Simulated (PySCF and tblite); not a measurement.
The numbers below are computed, except where a source is named.
2 diastereomers of C₁₀H₂₂O, numbered alike:

```json
{"isomer": "A", "SMILES": "[CH3:1][CH2:2][C@@H:3]([CH3:4])[CH2:5][CH2:6][CH2:7][C@H:8]([CH3:9])[O:10][CH3:11]", "descriptors (one enantiomer)": "3R, 8S"}
{"isomer": "B", "SMILES": "[CH3:1][CH2:2][C@H:3]([CH3:4])[CH2:5][CH2:6][CH2:7][C@H:8]([CH3:9])[O:10][CH3:11]", "descriptors (one enantiomer)": "3S, 8S"}
```

Each isomer is a Boltzmann average at 298.15 K over at most 6 conformers: GFN2-xTB geometries, energies PBE0/6-31G* (D3(BJ) added where defined), GIAO shieldings PBE0/6-31G*, GFN2-xTB thermal terms. Programs: PySCF with density fitting and tblite.

Task: What shifts does each isomer give (ppm; of two unlike H on one atom, a is the less shielded)?

Result: 
A: ¹H (against TMS): 3.53 (H11, 3H), 3.48 (H8, 1H), 2.14 (H6a, 1H), 1.65 (H7a, 1H), 1.57 (H2a, 1H), 1.57 (H5a, 1H), 1.47 (H3, 1H), 1.42 (H7b, 1H), 1.33 (H2b, 1H), 1.22 (H6b, 1H), 1.18 (H5b, 1H), 1.07 (H9, 3H), 1.04 (H1, 3H), 1.02 (H4, 3H). ¹³C (against TMS): 76.9 (C8), 55.8 (C11), 40.7 (C7), 39.0 (C5), 37.5 (C3), 32.4 (C2), 28.4 (C6), 20.8 (C4), 19.2 (C9), 14.6 (C1).

B: ¹H (against TMS): 3.53 (H11, 3H), 3.52 (H8, 1H), 1.97 (H6a, 1H), 1.62 (H2a, 1H), 1.57 (H7a, 1H), 1.54 (H3, 1H), 1.49 (H5a, 1H), 1.47 (H6b, 1H), 1.45 (H7b, 1H), 1.33 (H2b, 1H), 1.28 (H5b, 1H), 1.08 (H9, 3H), 1.04 (H1, 3H), 1.01 (H4, 3H). ¹³C (against TMS): 76.6 (C8), 55.8 (C11), 40.1 (C7), 39.3 (C5), 37.1 (C3), 31.9 (C2), 27.3 (C6), 20.4 (C4), 19.8 (C9), 14.3 (C1).

The conformer set may be incomplete (the search or the number kept was capped). Shifts are unscaled: against experiment ¹³C can be off by 15 ppm or more and ¹H by 0.8 ppm.

Time and hardware: the calculation behind this (33 atoms in its input) took 19 min of wall time on one thread of Arm Neoverse V2, with a peak memory of 1.1 GiB. The host was shared with other jobs.
